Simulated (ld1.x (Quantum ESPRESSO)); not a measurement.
**Pseudopotential generation for Co (Z = 27): PAW, PW91, scalar-relativistic.**

| Quantity | Value |
| --- | --- |
| Element | Co (Z = 27) |
| Generator | ld1.x (Quantum ESPRESSO) 7.5 |
| Type | PAW |
| Functional | PW91 |
| Relativity | scalar-relativistic |
| Frozen core | [Ne] 3s2 |
| Valence charge | 15 |
| Reference configuration | 3p6 3d7 4s2 4p0 |
| Partial waves | 4s (bound): rcut 1.70, rcutus 1.90 bohr; 4s channel at 0.05 Ry: rcut 1.70, rcutus 1.90 bohr; 3p (bound): rcut 1.70, rcutus 1.80 bohr; 4p (bound, empty): rcut 1.70, rcutus 1.80 bohr; 3d (bound): rcut 1.40, rcutus 1.50 bohr; 3d channel at -0.3 Ry: rcut 1.40, rcutus 1.50 bohr |
| Local potential | all-electron potential smoothed inside 1.30 bohr (lloc = -1) |
| Core correction | a·sin(br)/r model core inside 0.90 bohr |
| Augmentation charge | BESSEL, radius 1.15 bohr |

All-electron outer shells of the reference configuration (PW91, scalar-relativistic, ld1.x):

```json
{"shell": "2p", "level (eV)": "-770.32", "outermost node (bohr)": "–", "outermost maximum (bohr)": "0.17"}
{"shell": "3s", "level (eV)": "-102.40", "outermost node (bohr)": "0.31", "outermost maximum (bohr)": "0.66"}
{"shell": "3p", "level (eV)": "-65.69", "outermost node (bohr)": "0.28", "outermost maximum (bohr)": "0.68"}
{"shell": "3d", "level (eV)": "-8.28", "outermost node (bohr)": "–", "outermost maximum (bohr)": "0.66"}
{"shell": "4s", "level (eV)": "-5.53", "outermost node (bohr)": "0.96", "outermost maximum (bohr)": "2.32"}
{"shell": "4p", "level (eV)": "-1.33", "outermost node (bohr)": "1.05", "outermost maximum (bohr)": "3.25"}
```

Q: Does the generator finish with these settings?

A: Yes, a potential is produced and its reference levels are reproduced.

Q: Estimate the cutoffs (Ry, on a coarse ladder) from which the occupation-weighted sum of valence levels, in a spherical-Bessel basis at the reference potential, stays within 10 and 1 mRy of its value at 400 Ry.

A: 50 Ry and 80 Ry.

Q: Does the potential have ghost states?

A: Ghost state, extra bound levels that the all-electron valence spectrum of the same l lacks: s at -68.8 eV. A true bound ghost makes a file unfit for plane-wave use.

Q: Is the overlap operator S = 1 + Σ q|β⟩⟨β| positive definite (Bessel basis up to 400 Ry)?

A: Yes: its lowest eigenvalue is 0.51 (s channel).

Q: Which valence shell sets the plane-wave cutoff?

A: 3d: its level needs 50 Ry to come within 1 mRy, against 30 Ry for 3p.

Its largest configuration-test error is -238 meV (3p6 3d5 4s0 4p0). Test run stopped at test 6 of 7 (negative rho).

The run behind this took 2.4 s (wall time) on one thread (processor not recorded).
